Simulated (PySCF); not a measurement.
Simulated P 2p region for Cu(PH3)(OMe), `C[O][Cu]<-[PH3]`, binding energy against the vacuum level.

Every computed line was given a Gaussian of 1.0 eV full width at half maximum and an area set by the number of equivalent atoms (split 2:1 within a doublet); the highest printed point is 100. Level of theory: PySCF, delta-SCF UKS SCAN, pcX-2 on the ionised atom (unc-x2c-TZVPall on a metal), pcseg-1 elsewhere, spin-free X2C.

binding energy (eV), intensity and a bar:
```
    136.6          0 
    136.7          1 
    136.8          1 
    136.9          2 #
    137.0          5 #
    137.1          8 ##
    137.2         13 ####
    137.3         20 ######
    137.4         30 #########
    137.5         41 ############
    137.6         55 ################
    137.7         68 ####################
    137.8         81 ########################
    137.9         91 ###########################
    138.0         98 #############################
    138.1        100 ##############################
    138.2         98 ##############################
    138.3         94 ############################
    138.4         88 ##########################
    138.5         81 ########################
    138.6         74 ######################
    138.7         69 #####################
    138.8         64 ###################
    138.9         59 ##################
    139.0         54 ################
    139.1         48 ##############
    139.2         41 ############
    139.3         34 ##########
    139.4         27 ########
    139.5         20 ######
    139.6         14 ####
    139.7          9 ###
    139.8          6 ##
    139.9          4 #
    140.0          2 #
    140.1          1 
    140.2          1 
    140.3          0 
    140.4          0
```

Problem. Count the maxima, the lines and the sites behind this envelope.

Solution. The curve has 1 maximum (at 138.1 eV). Under it lie 2 lines from 1 inequivalent phosphorus site, drawn as a 2p3/2, 2p1/2 pair. At this width some lines have no maximum of their own.

Problem. Decompose the envelope and assign each component. Bonds: Cu1–P2, Cu1–O6, O6–C7. Hydrogens: H3, H4, H5 on P2; H8, H9, H10 on C7.

Solution. 
```
position (eV)  relative area     line  atoms                      environment
       138.05           0.67  P 2p3/2     P2  phosphorus bonded to Cu and 3 H
       138.94           0.33  P 2p1/2     P2  phosphorus bonded to Cu and 3 H
```

Problem. What are the centre and the root-mean-square width of the whole band?

Solution. The area-weighted mean of the lines is 138.34 eV. Their own spread about it is 0.42 eV (rms) and each Gaussian has σ = 1.0/2.355 = 0.42 eV; the variances add, which gives 0.60 eV.

Shake-up satellites, vibrational structure and lifetime widths aren't simulated. The 2p values aren't plain energy differences: one relaxed spin-free 2p hole is combined with a matrix within the shell (ground-state 2p orbital-energy differences and spin–orbit coupling). 2p3/2, the mean of its two sublevels, lies a third of the splitting below the shell's mean and 2p1/2 two thirds above it; the statistical areas are 2:1. 2p1/2 minus 2p3/2 (ligand field included): P 0.89 eV. Isolated species at its PBE0-D3(BJ)/def2-SVP geometry, gas phase. Metal 2p energies of this one-determinant scheme are less reliable than its 1s energies.

The PySCF run behind this (10 atoms in its input) took 37 s (wall time) on one thread of Arm Neoverse V1, with a peak memory of 0.55 GiB. The host was shared with other jobs, which can slow a run.
